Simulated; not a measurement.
Input (PBE-QIDH/def2-TZVPD):

Input:
```yaml
crystal:
  periodic: [false, false, false]
  atoms:
    - {symbol: C, position_ang: [-2.74580780, -0.62410298, -0.44621749]}
    - {symbol: C, position_ang: [-1.55166197, 0.03437688, 0.23800831]}
    - {symbol: C, position_ang: [-0.26182061, -0.15429577, -0.56306513]}
    - {symbol: C, position_ang: [0.94821232, 0.55620123, -0.03081922]}
    - {symbol: C, position_ang: [2.23192946, 0.40746550, -0.79009125]}
    - {symbol: O, position_ang: [1.18481100, -0.07677074, 1.44513193]}
    - {symbol: H, position_ang: [-2.59357375, -1.69865528, -0.56488593]}
    - {symbol: H, position_ang: [-3.65238228, -0.48011831, 0.14003765]}
    - {symbol: H, position_ang: [-2.91727063, -0.19775165, -1.43616559]}
    - {symbol: H, position_ang: [-1.43427877, -0.37742555, 1.24397570]}
    - {symbol: H, position_ang: [-1.73841208, 1.10447227, 0.36397448]}
    - {symbol: H, position_ang: [-0.39636295, 0.24950048, -1.57309016]}
    - {symbol: H, position_ang: [-0.03163180, -1.21647740, -0.71089481]}
    - {symbol: H, position_ang: [0.73556068, 1.57943068, 0.27182404]}
    - {symbol: H, position_ang: [3.07496941, 0.87801718, -0.28195470]}
    - {symbol: H, position_ang: [2.10963562, 0.92442185, -1.74477500]}
    - {symbol: H, position_ang: [2.46178126, -0.63663556, -1.00583354]}
    - {symbol: H, position_ang: [2.01600122, 0.21864012, 1.85870004]}
    - {symbol: H, position_ang: [1.16236780, -1.05112203, 1.43114127]}
basis:
  gaussian:
    orbitals: def2-TZVPD
hamiltonian:
  xc: {name: PBE-QIDH}
total_charge: 1
magnetization: {spin_polarized: false}
correlation: {electrons: outside_noble_gas}
```

End of the output:

```
WARN dft: RAYON_NUM_THREADS=12 ignored (pool sized by the plan → 12); use --threads N
Functional definition: PBE-QIDH
integrals: 1.34 GiB planned
2420 factors; integrals over basis functions are off by at most 1.1e-3 eV
0.52 GiB of the device are held for the grids
2.05 GiB of device memory are held for the factors and their scratch space
mean field: 3.00 GiB planned
mean field evaluation 1: about -7408.5007 eV, gradient 6.8e1 eV
mean field evaluation 2: about -7408.5397 eV, gradient 6.8e1 eV
mean field evaluation 4: about -7418.5573 eV, gradient 5.0e0 eV
mean field evaluation 8: about -7418.6156 eV, gradient 3.2e-1 eV
mean field evaluation 16: about -7418.6159 eV, gradient 1.3e-4 eV
mean field -7418.61589025 eV, -272.6291054483 hartree, gradient 3.1e-6 eV, S^2 0.000000; 0 other end points of the search recorded, 0 dependent functions left out
6 core orbitals not correlated
reference -7418.61590574 eV, -272.6291060173 hartree; 19, 19 occupied and 317, 317 virtual orbitals, 2420 factors
second order -33.21584115 eV of doubles, -0.00000000 eV of singles
Total energy: -7429.68785278 eV, -273.0359925665 hartree
```
